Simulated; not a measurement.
Computed with an electronic-structure code on PBE0-D4/def2-TZVP structures; ΔE is electronic, products minus reactants. CCSD(T)/CBS is the MP2 limit (def2-TZVPP, def2-QZVPP) plus CCSD(T) − MP2 in def2-TZVPP, frozen cores. This one scheme is used for every species. Scalar relativity is left out up to krypton. One conformer a species, not always the lowest.

Reaction (ligand exchange at a Zn–C bond): `CC[CH2][ZnH]` + `C[SiH2]O` → `C[SiH2][O][ZnH]` + `CCC`

`CC[CH2][ZnH]`:

```xyz
12

C     0.726    0.695    1.030
C    -0.415   -0.272    0.766
C    -0.341   -0.925   -0.613
Zn   -0.332    0.316   -2.128
H     0.709    1.534    0.324
H     0.681    1.116    2.038
H     1.695    0.198    0.921
H    -0.409   -1.044    1.547
H    -1.368    0.256    0.882
H     0.568   -1.535   -0.683
H    -1.176   -1.622   -0.750
H    -0.337    1.284   -3.335
```

`C[SiH2]O`:

Z-matrix (Å, degrees):
```
C
Si 1 1.863
H 1 1.093 2 111.0
H 1 1.094 2 110.2 3 119.8
H 1 1.093 2 111.5 3 -120.7
O 2 1.652 1 112.6 3 57.7
H 2 1.492 1 108.9 3 -179.5
H 2 1.483 1 110.6 3 -59.4
H 6 0.957 2 117.7 1 68.6
```

`C[SiH2][O][ZnH]`:

Cartesian coordinates in Å:
```
C 0.516 1.064 1.328
Si -0.544 -0.097 0.329
O 0.223 -0.535 -1.034
Zn 0.156 -1.436 -2.548
H 0.000 1.358 2.246
H 1.460 0.589 1.606
H 0.744 1.970 0.761
H -1.842 0.574 0.010
H -0.869 -1.299 1.157
H 0.155 -2.189 -3.856
```

`CCC`:

Cartesian coordinates in Å:
```
C 0.214 1.121 0.590
C -0.031 0.189 -0.584
C -0.190 -1.261 -0.158
H 1.123 0.842 1.131
H -0.616 1.082 1.303
H 0.325 2.159 0.266
H -0.927 0.511 -1.126
H 0.797 0.272 -1.295
H -0.365 -1.917 -1.014
H -1.033 -1.378 0.529
H 0.705 -1.619 0.358
```

```csv
species,HF/def2-QZVPP energy (Eh)
`CC[CH2][ZnH]`,-1896.12232
`C[SiH2]O`,-405.29096
`C[SiH2][O][ZnH]`,-2183.14803
`CCC`,-118.31654
```

Problem. Work out ΔE.

Solution. ΔE = (-2183.14803) + (-118.31654) − (-1896.12232) − (-405.29096) = -0.05129 Eh = -32.2 kcal/mol. CCSD(T)/CBS gives -26.1 kcal/mol.

Largest T1 diagnostic among the species: 0.015.

In def2-TZVPP, CCSD(T) changes the Hartree–Fock value by +5.3 kcal/mol (the triples alone add +0.8 kcal/mol) and MP2 by +5.6 kcal/mol. From PBE to PBE0 (25 % exact exchange), in def2-TZVPP and without D4, ΔE moves by −1.1 kcal/mol.

Wall times of runs on species here (9 to 12 atoms): PBE0-D4/def2-TZVPP single point (4 runs), 2.3 to 4.6 s each on 2 to 4 threads; CCSD(T)/def2-QZVPP single point, 12 s on one NVIDIA H100 GPU, with 2 threads; MP2/def2-QZVPP single point, 22 s on 2 threads; PBE0-D4/def2-TZVP relaxation (4 runs), 12 to 55 s each on 2 to 4 threads, plus one NVIDIA H100 GPU for one of the runs; CCSD(T)/def2-TZVPP single point (2 runs), 55 to 56 s each on 2 threads; PBE0-D4/def2-TZVP vibrational analysis (3 runs), 1.7 to 2.3 min each on 2 threads, plus one NVIDIA H100 GPU for one of the runs. They ran on AMD EPYC 7R13 or Arm Neoverse V1 (where recorded). Some hosts and some GPUs were shared, and the program was a development build.
